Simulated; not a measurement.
Computed with an electronic-structure code on PBE0-D4/def2-TZVP structures; ΔE is electronic, products minus reactants. CCSD(T)/CBS adds triple-zeta CCSD(T) − MP2 to the extrapolated MP2 energy (def2 sets, frozen cores). DFT in def2-TZVPP. For As outer-core shells are correlated without core-valence functions, which leaves a few kJ/mol of doubt a bond. Scalar relativity is left out up to krypton. One conformer a species, not always the lowest.

Consider the formal exchange of groups at the As–H bond: `C[SiH2][AsH2]` + `OC(O)(F)Cl` → `C[SiH2][AsH]O` + `OC(F)Cl`.

```
             level  ΔE (kJ/mol)  difference from CCSD(T)/CBS
            PBE-D4         -6.0                         -2.6
         r2SCAN-D4          2.1                          5.5
           PBE0-D4          2.2                          5.6
           ωB97M-V          0.1                          3.5
            B2PLYP         -8.9                         -5.5
               PBE         -5.8                         -2.4
            r2SCAN          2.2                          5.6
              PBE0          2.4                          5.8
     HF/def2-TZVPP          1.8                          5.2
    MP2/def2-TZVPP         -3.5                         -0.1
SCS-MP2/def2-TZVPP         -7.7                         -4.3
   CCSD/def2-TZVPP         -0.3                          3.1
CCSD(T)/def2-TZVPP         -0.8                          2.6
     HF/def2-QZVPP         -0.1                          3.3
SCS-MP2/def2-QZVPP        -10.1                         -6.7
     MP2/CBS(def2)         -6.1                         -2.7
       CCSD(T)/CBS         -3.4                            0
```

Largest T1 diagnostic among the species: 0.012.

From PBE to PBE0 (25 % exact exchange), in def2-TZVPP and without D4, ΔE moves by +8.3 kJ/mol.

CCSD(T)/CBS has its own doubt, a few kJ/mol and more with outer-core shells, so smaller differences from it don't rank the levels.

Wall-clock times of runs on species here (6 to 11 atoms): PBE-D4/def2-TZVPP single point (4 runs), 1.5 to 3.3 s each on 2 to 4 threads; r2SCAN-D4/def2-TZVPP single point (4 runs), 2.9 to 6 s each on 2 to 4 threads; B97M-V/def2-TZVPP single point (3 runs), 5.5 to 13 s each on 2 threads; MP2/def2-QZVPP single point (4 runs), 8.5 to 26 s each on 2 to 4 threads; PBE0-D4/def2-TZVP relaxation (4 runs), 13 to 31 s each on 2 to 4 threads; CCSD(T)/def2-TZVPP single point (4 runs), 29 s to 3.1 min each on 2 to 4 threads. They ran on Arm Neoverse V1 or Arm Neoverse V2. The hosts were shared with other jobs. The program was a development build.
